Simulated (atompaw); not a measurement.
# Plane-wave convergence, PAW (atompaw) potential for arsenic

atompaw 4.2.0.5 input, output lines left out:

```
As 33
LDA-PW scalarrelativistic loggrid 1500 logderivrange -5 5 251
4 4 3 0 0 0
4 1 3
0 0 0
c
c
c
v
c
c
v
v
2
1.70 1.30 1.65 1.30
y
-0.75
n
y
0.35
n
y
0.55
n
custom rrkj gramschmidtortho besselshape
3 0.5 troulliermartins
1.70
1.70
1.70
1.70
1.05
1.05
```

The pseudo-atom Hamiltonian at the reference potential is diagonalised in spherical Bessel functions j_l(qr) that vanish at 20 bohr, with q² up to the cutoff. All-electron valence levels (Ry): 4s -1.0804, 4p -0.3926, 3d -3.0059.

Task: How do the lowest levels (Ry) of each channel move with the cutoff, and are there ghosts?

Result:

| cutoff (Ry) | s #1 | p #1 | p #2 | d #1 | d #2 | f #1 | Σ f·Δε (mRy) |
| --- | --- | --- | --- | --- | --- | --- | --- |
| 8 | -1.0753 | -0.3917 | 0.0286 | 0.0583 | 0.1206 | 0.1136 | 30655.5 |
| 15 | -1.0801 | -0.3925 | 0.0286 | -0.0658 | 0.0708 | 0.1136 | 29402.7 |
| 21 | -1.0802 | -0.3926 | 0.0286 | -0.7690 | 0.0651 | 0.1136 | 22369.9 |
| 35 | -1.0804 | -0.3926 | 0.0286 | -2.1383 | 0.0635 | 0.1136 | 8676.2 |
| 45 | -1.0804 | -0.3926 | 0.0286 | -2.6244 | 0.0631 | 0.1136 | 3814.9 |
| 60 | -1.0805 | -0.3926 | 0.0286 | -2.9125 | 0.0628 | 0.1136 | 934.0 |
| 90 | -1.0805 | -0.3926 | 0.0286 | -3.0017 | 0.0627 | 0.1136 | 42.4 |
| 110 | -1.0805 | -0.3926 | 0.0286 | -3.0044 | 0.0626 | 0.1136 | 15.2 |
| 160 | -1.0805 | -0.3926 | 0.0286 | -3.0057 | 0.0626 | 0.1136 | 2.5 |
| 200 | -1.0805 | -0.3926 | 0.0286 | -3.0058 | 0.0626 | 0.1136 | 1.5 |
| 300 | -1.0805 | -0.3926 | 0.0286 | -3.0059 | 0.0626 | 0.1136 | 0.2 |
| 400 | -1.0805 | -0.3926 | 0.0286 | -3.0059 | 0.0626 | 0.1136 | 0.0 |

Result: no extra level below or beside the all-electron valence levels (s, p, d, f tested); 10 mRy is reached at 140 Ry and 1 mRy at 230 Ry.

The atompaw run behind this took 6.3 s on one thread (processor not recorded).
